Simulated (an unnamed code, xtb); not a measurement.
# C2H8Si2+: which of two isomers lies lower

Structure I is the doublet with the links of `C[Si](C)[SiH2+]` and structure II is the doublet with the links of `C[SiH][SiH+]C`. Both are isolated ions in the gas phase, relaxed with PBE0-D3(BJ)/def2-SVP; the shapes shown needn't be the lowest conformers.

I (Å):

```csv
atom,x (Å),y (Å),z (Å)
C,-0.0779,2.6604,-1.5624
C,-0.1468,0.0519,0.2654
Si,0.0806,1.8720,0.0949
Si,0.5484,3.1244,1.8995
H,0.6535,2.2074,-2.2543
H,-1.0818,2.4521,-1.9718
H,0.0797,3.7475,-1.5356
H,0.5829,-0.4698,-0.3782
H,-1.1526,-0.2261,-0.0953
H,-0.0275,-0.2990,1.2999
H,0.6762,2.4921,3.2333
H,0.7312,4.5884,1.7639
```

II (Å):

```xyz
12

C     0.8683    2.0110   -2.0227
C    -0.0912    2.6820    2.1351
Si   -0.1590    0.8746   -0.9962
Si   -0.6566    1.2225    1.1599
H     1.2163    2.8884   -1.4604
H     0.2792    2.3483   -2.8929
H     1.7415    1.4603   -2.4127
H    -0.7086   -0.3611   -1.6066
H    -1.4981    0.1910    1.8152
H     0.5238    3.3727    1.5419
H     0.4908    2.3348    3.0060
H    -0.9710    3.2228    2.5244
```

Which of the two would you expect CCSD(T)/def2-SVP + ΔMP2/def2-TZVPP electronic energies to favour?

Too close to call at this level: CCSD(T)/def2-SVP + ΔMP2/def2-TZVPP gives E(II) − E(I) = +3.50 kJ/mol.

Level by level:

```json
{"level": "GFN2-xTB", "geometry": "GFN2-xTB", "E(II) − E(I) (kJ/mol)": "+0.08", "departure from the last row (kJ/mol)": "−3.42", "job, with rough time for the two": "optimisation"}
{"level": "HF/STO-3G", "geometry": "GFN2-xTB", "E(II) − E(I) (kJ/mol)": "+7.96", "departure from the last row (kJ/mol)": "+4.46", "job, with rough time for the two": "single point, 0.44 s"}
{"level": "r2SCAN-D4/def2-SVP", "geometry": "GFN2-xTB", "E(II) − E(I) (kJ/mol)": "+1.68", "departure from the last row (kJ/mol)": "−1.82", "job, with rough time for the two": "single point, 6.6 s"}
{"level": "PBE0-D3(BJ)/def2-SVP", "geometry": "PBE0-D3(BJ)/def2-SVP", "E(II) − E(I) (kJ/mol)": "+2.76", "departure from the last row (kJ/mol)": "−0.73", "job, with rough time for the two": "optimisation, 74 s"}
{"level": "HF/def2-SVP", "geometry": "PBE0-D3(BJ)/def2-SVP", "E(II) − E(I) (kJ/mol)": "+3.41", "departure from the last row (kJ/mol)": "−0.09", "job, with rough time for the two": "part of the CCSD(T) run"}
{"level": "MP2/def2-SVP", "geometry": "PBE0-D3(BJ)/def2-SVP", "E(II) − E(I) (kJ/mol)": "+3.31", "departure from the last row (kJ/mol)": "−0.19", "job, with rough time for the two": "part of the CCSD(T) run"}
{"level": "CCSD(T)/def2-SVP", "geometry": "PBE0-D3(BJ)/def2-SVP", "E(II) − E(I) (kJ/mol)": "+2.98", "departure from the last row (kJ/mol)": "−0.52", "job, with rough time for the two": "single point"}
{"level": "CCSD(T)/def2-SVP + ΔMP2/def2-TZVPP", "geometry": "PBE0-D3(BJ)/def2-SVP", "E(II) − E(I) (kJ/mol)": "+3.50", "departure from the last row (kJ/mol)": "", "job, with rough time for the two": "single point, 53 s"}
```

As drawn, both hold the same kinds of bond in the same numbers.

The largest departure from CCSD(T)/def2-SVP + ΔMP2/def2-TZVPP is that of HF/STO-3G, 4.46 kJ/mol. The last row adds to CCSD(T) the change of the MP2 difference between the two basis sets, here +0.52 kJ/mol.

With harmonic frequencies from PBE0-D3(BJ)/def2-SVP (ideal gas, rigid rotor, one conformer each, 600 K, 1 atm): on the last row, ΔE + ΔZPE = +5.03, ΔH = +4.05, ΔG = +6.76 kJ/mol.

Open shells are spin-unrestricted. The correlated steps freeze 12 core orbitals. Codes used: unnamed code, xtb 6.7.1; the last row on 2 threads of Arm Neoverse V1 on a shared host.
